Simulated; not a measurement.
Kinetic energies: the exact non-interacting value of the Kohn-Sham orbitals and orbital-free approximations, in hartree. Species: Zn2+ [Ar] 3d10; Ra [Rn] 7s2; Cd+ [Kr] 4d10 5s1. Calculated with a radial shooting solver on a logarithmic mesh with Libxc functionals: non-relativistic Kohn-Sham, PBE, spin-polarised, spherical densities, point nucleus. Every spin shell is full or empty, so the densities are truly spherical. Functionals are evaluated on that one density, not self-consistently.

exact: Zn2+ 1776.95; Ra 23093.3; Cd+ 5464.50
Thomas-Fermi: Zn2+ 1664.0; Ra 22063; Cd+ 5172.2
TF + vW: Zn2+ 2541.6; Ra 29979; Cd+ 7473.7
TF + vW/9: Zn2+ 1761.5; Ra 22943; Cd+ 5427.9
TF + vW/5: Zn2+ 1839.5; Ra 23646; Cd+ 5632.5
APBEK: Zn2+ 1776.6; Ra 23108; Cd+ 5471.8
Thakkar: Zn2+ 1767.1; Ra 22911; Cd+ 5434.5
Pearson: Zn2+ 1753.9; Ra 22910; Cd+ 5414.1
PG1: Zn2+ 2106.1; Ra 25856; Cd+ 6302.3
Ernzerhof: Zn2+ 1768.5; Ra 22989; Cd+ 5443.5

Cost: 3 timed runs behind this needed 0.38 to 0.65 s of wall time each, on one thread (processor not recorded).
